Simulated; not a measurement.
The numbers below are computed, except where a source is named.
Np I, 93 electrons, occupied as [Rn] 5f4 7s2 7p1 (not the ground configuration).

Code: a radial shooting solver on a logarithmic mesh with Libxc functionals. Model: Dirac Kohn-Sham, LDA (Slater exchange, Perdew-Zunger correlation), spin-unpolarised, spherical densities, point nucleus; open shells fill j = l - 1/2 first.

Energy parts (eV):
| part | energy |
|---|---|
| total | -785457.77 |
| kinetic | 969640.84 |
| electron-nucleus | -2034514.72 |
| Hartree | 292308.46 |
| exchange-correlation | -12892.36 |

Orbitals (lengths in bohr, moments of r in powers of bohr; r(90%) holds 90 % of the orbital's charge):
| orbital | occ. | eigenvalue (eV) | r(90%) |
|---|---|---|---|
| 1s1/2 | 2 | -118853.0 | 0.0249 |
| 2s1/2 | 2 | -22290.89 | 0.0880 |
| 2p1/2 | 2 | -21501.57 | 0.0762 |
| 2p3/2 | 4 | -17463.61 | 0.0899 |
| 3s1/2 | 2 | -5648.132 | 0.214 |
| 3p1/2 | 2 | -5289.716 | 0.206 |
| 3p3/2 | 4 | -4356.731 | 0.232 |
| 3d3/2 | 4 | -3791.780 | 0.207 |
| 3d5/2 | 6 | -3603.609 | 0.214 |
| 4s1/2 | 2 | -1449.517 | 0.451 |
| 4p1/2 | 2 | -1287.772 | 0.454 |
| 4p3/2 | 4 | -1042.925 | 0.505 |
| 4d3/2 | 4 | -786.1228 | 0.512 |
| 4d5/2 | 6 | -741.2650 | 0.528 |
| 4f5/2 | 6 | -403.2504 | 0.534 |
| 4f7/2 | 8 | -391.4485 | 0.542 |
| 5s1/2 | 2 | -326.0745 | 0.922 |
| 5p1/2 | 2 | -262.6847 | 0.966 |
| 5p3/2 | 4 | -203.5920 | 1.08 |
| 5d3/2 | 4 | -111.0423 | 1.23 |
| 5d5/2 | 6 | -102.2737 | 1.27 |
| 5f5/2 | 4 | -6.6166 | 2.24 |
| 5f7/2 | 0 | -5.6487 | 2.33 |
| 6s1/2 | 2 | -51.8071 | 2.04 |
| 6p1/2 | 2 | -33.3379 | 2.31 |
| 6p3/2 | 4 | -23.6084 | 2.67 |
| 6d3/2 | 0 | -4.1226 | 4.52 |
| 6d5/2 | 0 | -3.5221 | 4.83 |
| 7s1/2 | 2 | -5.4554 | 5.57 |
| 7p1/2 | 1 | -2.4008 | 7.31 |
| 7p3/2 | 0 | -1.6352 | 8.54 |

The highest occupied level is 7p1/2 at -2.401 eV. The configuration is held as typed, so some empty levels lie below it. Summed over all electrons, <r^2> = 113.8 bohr^2, which gives a Langevin (diamagnetic) susceptibility term of -90.1 x 10^-6 cm^3/mol.

The calculation behind this took 0.31 s of wall time on one thread of Arm Neoverse N1. The host was shared with other jobs, which can slow a run.
